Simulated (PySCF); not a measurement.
Geometry (Å), atoms numbered from 1 in this order:
```xyz
32

In   -0.2697    0.1392   -1.0631
O    -0.1513    0.1321    1.3652
C     0.3685   -0.6810    2.1112
C     0.2608   -0.5209    3.5961
C     1.1049   -1.8757    1.5831
H    -0.1250   -1.4476    4.0497
H     1.2656   -0.3573    4.0184
H    -0.3895    0.3262    3.8442
H     1.6516   -1.6114    0.6674
H     0.3551   -2.6362    1.3071
H     1.7831   -2.3143    2.3266
C     1.9084    0.2853   -1.3747
C     2.3023    1.2168   -2.5172
H     2.3275   -0.7224   -1.5413
H     2.3451    0.6479   -0.4270
H     3.3970    1.3053   -2.6395
H     1.9050    0.8720   -3.4865
H     1.9146    2.2373   -2.3638
C    -1.4272    1.9966   -1.1266
C    -0.7856    3.1287   -0.3325
H    -2.4404    1.7810   -0.7479
H    -1.5566    2.2879   -2.1834
H    -1.3826    4.0585   -0.3578
H    -0.6572    2.8572    0.7281
H     0.2163    3.3836   -0.7164
C    -1.2628   -1.8192   -1.2160
C    -2.4283   -2.0130   -0.2527
H    -0.5107   -2.6171   -1.0920
H    -1.6177   -1.9105   -2.2575
H    -2.9177   -2.9980   -0.3619
H    -2.1179   -1.9295    0.8032
H    -3.2097   -1.2498   -0.4010
```

All values are calculated (PySCF): NMR shieldings at PBE0/pcSseg-1 (def2-TZVP on In)/GIAO, geometry: PBE0-D3(BJ)/def2-SVP. scalar relativity only through the core potential, one conformer, gas phase, equivalent nuclei averaged.

Scale: 13C (σref 184.41), 1H (σref 31.27) against TMS; 17O (σref 334.56) vs H2O (reference shieldings calculated alike).

```csv
atoms,nucleus,count,δ (ppm)
H14/H15/H21/H22/H28/H29,1H,6,0.43
H6/H7/H8/H9/H10/H11,1H,6,2.28
C3,13C,1,?
H16/H17/H18/H23/H24/H25/H30/H31/H32,1H,9,1.24
C12/C19/C26,13C,3,?
C4/C5,13C,2,32.1
C13/C20/C27,13C,3,14.1
O2,17O,1,603.3
```

**Question.** Fill in the missing shifts.

**Answer.** 
- C3: 223.7 ppm, carbon bonded to 2 C, O
- C12/C19/C26: 5.6 ppm, carbon bonded to C, In, 2 H

In is described by an effective core potential, so it has no shielding of its own here; spin–orbit effects on the atoms bonded to it, which can be large, are absent, and the values of these neighbours are rough. Shifts are as computed, not scaled to solution data. Of 1211 compounds with measured shifts, 218 miss one by over three times the rms of a fit or turn the order of signals round; such compounds aren't used in these exercises. Unscaled 17O shifts of doubly bonded oxygen tend to come out too high, by tens of ppm or more. Experimental scales use liquid or dissolved standards, which lie at an offset from isolated H2O (liquid H2O: subtract about 36 ppm).

The PBE0/pcSseg-1 In:def2-TZVP NMR shielding run behind this (32 atoms in its input) needed 2.3 min on 2 threads of Intel Xeon Platinum 8259CL, with a peak memory of 2.5 GiB. The host was shared with other jobs, which can slow a run.
